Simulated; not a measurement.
Cf38+, configuration [Kr] 4d10 4f14 (the NIST ground configuration).

Method: non-relativistic Kohn-Sham, LB94 model potential, spin-polarised, spherical densities, point nucleus; relativity is left out, which matters for an element this heavy; computed with a radial shooting solver on a logarithmic mesh with Libxc functionals.

Energy parts (hartree):
| part | energy |
|---|---|
| kinetic | 29132.9145 |
| electron-nucleus | -66156.1165 |
| Hartree | 8345.8078 |
(The LB94 potential has no energy functional, so no total or exchange-correlation energy is given.)

Orbitals (lengths in bohr, moments of r in powers of bohr; r(max) is where P^2 peaks):
orbital	occ.	eigenvalue (hartree)	<r^4>	r(max)
1s	2	-4266.361	2.531e-07	0.01024
2s	2	-788.6948	0.00003907	0.05528
2p	6	-766.6538	0.00002409	0.04273
3s	2	-236.7232	0.001218	0.1486
3p	6	-225.7224	0.001047	0.1390
3d	10	-205.1467	0.0006559	0.1079
4s	2	-93.60195	0.02137	0.3198
4p	6	-88.36316	0.02140	0.3155
4d	10	-78.58003	0.02077	0.3011
4f	14	-65.01332	0.01751	0.2490
5s	0	-50.12798	0.2116	0.6037
5p	0	-47.72576	0.2249	0.6103

The highest occupied level is 4f at -1769.1 eV. For comparison, the ionisation energy in NIST's Atomic Spectra Database is 1620 eV (theoretical). In exact Kohn-Sham theory the highest level is minus the ionisation energy, but local and semilocal functionals leave it too shallow, through self-interaction and a potential that decays too fast; potentials with the right tail come closer.

The calculation behind this took 0.23 s of wall time on one thread (processor not recorded).
